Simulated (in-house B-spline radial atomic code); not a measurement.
# Response and correlation of Ac3+

Closed shell [Xe] 4f14 5d10 6s2 6p6. Computed with a B-spline radial code for spherical atoms: Dirac-Hartree-Fock, relativistic RPA (time-dependent Dirac-Hartree-Fock) for the response and second-order many-body perturbation theory for correlation, no-pair Dirac-Coulomb Hamiltonian, finite nucleus.

Command:
```bash
python run_mb.py task.json out
```
Settings (nuclear radius in fm, box in bohr, cutoff in hartree):
```
basis_form          2
Z                   89
core_configuration  [Xe] 4f14 5d10 6s2 6p6
rms_radius          5.66974
mass_number         227
speed_of_light      137.036
box_radius          14.844
lmax                7
intervals           63
virtual_cutoff      198025.0
```

Cost of the run: 33 s on 1 thread of Arm Neoverse V1, with other jobs on the host.

```json
{"multipole (bohr³, bohr⁵, bohr⁷)": "dipole", "uncoupled": "11.42", "coupled RPA": "10.086"}
{"multipole (bohr³, bohr⁵, bohr⁷)": "quadrupole", "uncoupled": "35.7", "coupled RPA": "?"}
{"multipole (bohr³, bohr⁵, bohr⁷)": "octupole", "uncoupled": "260.78", "coupled RPA": "344.72"}
```

Q: What is the coupled quadrupole polarisability?

A: 42.477 atomic units, +19 % against the uncoupled value.

Q: Which subshells carry the dipole polarisability?

A: 6p3/2 78.1 %, 6p1/2 18.8 %, 5d5/2 1.9 %.

Q: What does the dipole shielding factor come to?

A: The dipole shielding factor is 0.968, against the exact N/Z = 86/89 = 0.966 of the non-relativistic theorem.

Dipole polarisability at imaginary frequency:

| u (Eh) | α(iu) (bohr³) |
| --- | --- |
| 0 | 10.09 |
| 0.4 | 8.536 |
| 1.2 | 4.238 |
| 2.4 | 1.917 |
| 4 | 0.9795 |
| 8 | 0.3523 |
| 16 | 0.1188 |
| 40 | 0.02761 |

Q: What dispersion coefficients follow for two such ions (the dispersion part alone)?

A: C6 = (3/π)∫α(iu)²du = 79.48 hartree·bohr⁶ and C8 = 1734 hartree·bohr⁸.

Lowest J = 1 odd-parity excitations:

```csv
energy (eV),oscillator strength,leading channel,weight
17.338,0.00201,6p3/2 → d3/2,0.774
20.091,0.124,6p3/2 → s1/2,0.882
21.346,2.94,6p3/2 → d5/2,0.646
27.319,0.984,6p1/2 → d3/2,0.511
27.469,2.01,6p1/2 → s1/2,0.589
30.824,0.000439,6p3/2 → d3/2,0.721
31.12,0.17,6p3/2 → s1/2,0.857
31.754,0.665,6p3/2 → d5/2,0.82
```

Second-order correlation energy by the highest angular momentum of the excited pair (hartree): s -0.03754, p -0.3052, d -0.9183, f -1.95, g -1.614, h -0.5852, i -0.2696, k -0.1357.

Q: What is the second-order correlation energy at the partial-wave limit?

A: The listed waves sum to -5.8158 hartree; extrapolating the increments as (l + 1/2)⁻⁴ gives -6.0931 hartree, -1.93 eV per electron.
